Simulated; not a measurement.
A set of 12 reactions (redistribution), with CCSD(T)/CBS values in kJ/mol:

```
                                                                               reaction      ΔE
                        `FCO[SiH2][SeH]` + `NB[SiH2]N` → `N[SiH2][SiH2][SeH]` + `NBOCF`   -47.6
          `COB(S)Cl` + `C[O][In]([SH])[O]C(C)C` → `CC(C)OB(S)Cl` + `C[O][In]([SH])[O]C`     9.6
                          `C=C[O][SnH3]` + `C=C=C(F)BC` → `C=C=[C](F)[SnH3]` + `C=COBC`   -48.8
                              `C=[CH][GeH2][OH]` + `BC=C` → `C=[CH][GeH2][CH]=C` + `BO`   -79.0
        `[SiH3][SiH2][GeH3]` + `C=C(Cl)[TeH]` → `C=[C]([GeH3])[TeH]` + `[SiH3][SiH2]Cl`  -124.9
`[NH2][GeH2][CH2]F` + `N[SiH](F)[O][SnH3]` → `[NH2][GeH2][O][SiH](N)F` + `F[CH2][SnH3]`    -9.5
                    `O[SiH2][SiH]1CO1` + `C[SiH2]CF` → `C[SiH]1CO1` + `O[SiH2][SiH2]CF`    -0.2
                                          `C[Te][AsH]O` + `NBF` → `N[AsH]O` + `C[Te]BF`   144.7
                          `C[N](C)[Mg][F]` + `[F][GeH]` → `[F][MgH]` + `C[N](C)[Ge][F]`   -78.1
                `[F][Al]([SiH3])[SH]` + `C[O][MgH]` → `[SiH3][AlH][SH]` + `C[O][Mg][F]`    11.4
                           `BB(Cl)OC` + `[NH2][Zn][OH]` → `COB(O)Cl` + `[BH2][Zn][NH2]`   -86.5
                         `C=C[O][SnH3]` + `B/C=C(/B)N` → `B/C(N)=[CH]/[SnH3]` + `BOC=C`   -64.4
```

Calculated with an electronic-structure code (gas phase, PBE0-D4/def2-TZVP geometries, no zero-point term in ΔE). CCSD(T)/CBS adds triple-zeta CCSD(T) − MP2 to the extrapolated MP2 energy (def2 sets, frozen cores). This one scheme is used for every species. Double bonds are as drawn, so ΔE can hold a change between cis and trans. DFT in def2-TZVPP. B3LYP here is the variant with VWN-RPA as its local correlation; programs differ in this. def2 core potentials past Kr. For As, Ge, In, Mg, Se, Sn, Te outer-core shells are correlated without core-valence functions, which leaves a few kJ/mol of doubt a bond. Scalar relativity is left out up to krypton. One conformer a species, not always the lowest.

Give the mean, mean absolute and largest difference (level minus CCSD(T)/CBS, kJ/mol) for: PBE-D4, r2SCAN-D4, PBE0-D4, PBE, PBE0, B3LYP, HF/def2-TZVPP, CCSD/def2-TZVPP, CCSD(T)/def2-TZVPP, HF/def2-QZVPP, MP2/def2-QZVPP, HF/CBS(def2), MP2/CBS(def2), CCSD/CBS(def2). (Best estimate.)

Computed: 
| level | mean | mean absolute | largest |
| --- | --- | --- | --- |
| PBE-D4 | 2.3 | 6.6 | 24.6 |
| r2SCAN-D4 | 2.1 | 6.2 | 17.9 |
| PBE0-D4 | 0.7 | 5.4 | 15.6 |
| PBE | 2.7 | 5.9 | 25.5 |
| PBE0 | 1.0 | 5.3 | 16.4 |
| B3LYP | 2.4 | 5.4 | 10.5 |
| HF/def2-TZVPP | 0.1 | 8.5 | 18.7 |
| CCSD/def2-TZVPP | -1.9 | 3.5 | -6.4 |
| CCSD(T)/def2-TZVPP | -1.9 | 2.8 | -7.9 |
| HF/def2-QZVPP | 0.7 | 8.3 | 19.6 |
| MP2/def2-QZVPP | -1.2 | 1.9 | -7.4 |
| HF/CBS(def2) | 0.7 | 8.3 | 19.7 |
| MP2/CBS(def2) | -0.6 | 2.1 | -7.8 |
| CCSD/CBS(def2) | 0.0 | 1.5 | 5.0 |

The largest T1 diagnostic in the set is 0.017, for `[NH2][Zn][OH]` (customary mark 0.02).

CCSD(T)/CBS is a level of theory with its own doubt, and the functionals carry their triple-zeta basis error, so these figures describe this set and don't rank the functionals.

Wall times of runs on species here (3 to 19 atoms): PBE-D4/def2-TZVPP single point (47 runs), 0.45 to 12 s each on 2 to 4 threads, plus one NVIDIA H100 GPU for 5 of the runs; PBE0-D4/def2-TZVPP single point (47 runs), 0.35 to 11 s each on 2 to 4 threads, plus one NVIDIA H100 GPU for 5 of the runs; MP2/def2-QZVPP single point (39 runs), 4.4 to 47 s each on 2 to 4 threads, plus one NVIDIA H100 GPU for 6 of the runs; PBE0-D4/def2-TZVP relaxation (47 runs), 2.3 to 90 s each on 2 to 4 threads, plus one NVIDIA H100 GPU for 8 of the runs; CCSD(T)/def2-TZVPP single point (45 runs), 1 s to 8.8 min each on 2 to 4 threads, plus one NVIDIA H100 GPU for 8 of the runs; PBE0-D4/def2-TZVP vibrational analysis (26 runs), 5.5 s to 3.1 min each on 2 to 4 threads, plus one NVIDIA H100 GPU for one of the runs. They ran on various AMD EPYC, Arm Neoverse and Intel Xeon processors (where recorded). Some hosts and some GPUs were shared, so the times are rough. The program was a development build.
